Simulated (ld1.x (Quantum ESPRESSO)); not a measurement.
Plane-wave convergence, TM potential for Cr

ld1.x (Quantum ESPRESSO) 7.5 input, shortened:

```
&input
   title='Cr', zed=24., rel=1, dft='PBESOL', iswitch=3,
   config='[Ar] 3d5 4s0 4p1'
 /
 &inputp
   pseudotype=2, tm=.true., lloc=1,
   nlcc=.true., new_core_ps=.true., rcore=0.95
 /
3
3S  1  0   2.00   0.00  1.25  1.25  0.0
3D  3  2   5.00   0.00  1.05  1.05  0.0
3P  2  1   6.00   0.00  1.25  1.25  0.0
 &test
   configts(1)='3s2 3p6 3d5 4s0 4p1'
 /
```

Occupied shells without a wave of their own: 4p. They enter only through the test configuration that unscreens the potential, and ld1.x also counts them in the model core charge.

The pseudo-atom Hamiltonian at the reference potential is diagonalised in spherical Bessel functions j_l(qr) that vanish at 20 bohr, with q² up to the cutoff. All-electron valence levels (Ry): 3s -5.5250, 4s -0.3635, 3d -0.3149, 3p -3.4363, 4p -0.1268.

**Question.** How do the lowest levels (Ry) of each channel move with the cutoff, and are there ghosts?

**Answer.**

```csv
cutoff (Ry),s #1,s #2,s #3,d #1,p #1,p #2,f #1,f #2,Σ f·Δε (mRy)
8,-5.1832,-0.3303,-0.0201,0.0187,-1.5907,-0.0659,0.0841,0.2033,13486.6
15,-5.3937,-0.3692,-0.0258,0.0169,-2.6605,-0.0990,0.0841,0.2032,6604.9
21,-5.4014,-0.3720,-0.0263,0.0149,-3.0576,-0.1121,0.0841,0.2032,4183.7
30,-5.4462,-0.3726,-0.0263,0.0118,-3.3473,-0.1231,0.0841,0.2032,2329.1
45,-5.5105,-0.3748,-0.0266,-0.0012,-3.4316,-0.1272,0.0841,0.2032,1626.4
60,-5.5195,-0.3751,-0.0266,-0.0466,-3.4358,-0.1275,0.0841,0.2032,1355.6
80,-5.5206,-0.3752,-0.0267,-0.1452,-3.4360,-0.1275,0.0841,0.2032,859.2
100,-5.5237,-0.3755,-0.0267,-0.2429,-3.4363,-0.1276,0.0841,0.2032,362.8
140,-5.5248,-0.3755,-0.0267,-0.3094,-3.4364,-0.1276,0.0841,0.2032,27.5
200,-5.5250,-0.3756,-0.0267,-0.3147,-3.4364,-0.1276,0.0841,0.2032,0.7
260,-5.5250,-0.3756,-0.0267,-0.3148,-3.4364,-0.1276,0.0841,0.2032,0.2
400,-5.5250,-0.3756,-0.0267,-0.3149,-3.4364,-0.1276,0.0841,0.2032,0.0
```

Result: no extra level below or beside the all-electron valence levels (s, d, p, f tested); 10 mRy is reached at 160 Ry and 1 mRy at 200 Ry.

ld1.x takes every shell without a wave as core, so the model core holds the 4p electrons as well and exchange and correlation see them twice. This cancels in the reference configuration, but the file is broken for other ones, and its errors say nothing about a proper core correction. Its largest configuration-test error is -479 meV.

The run behind this took 1.6 s of wall time on one thread (processor not recorded).
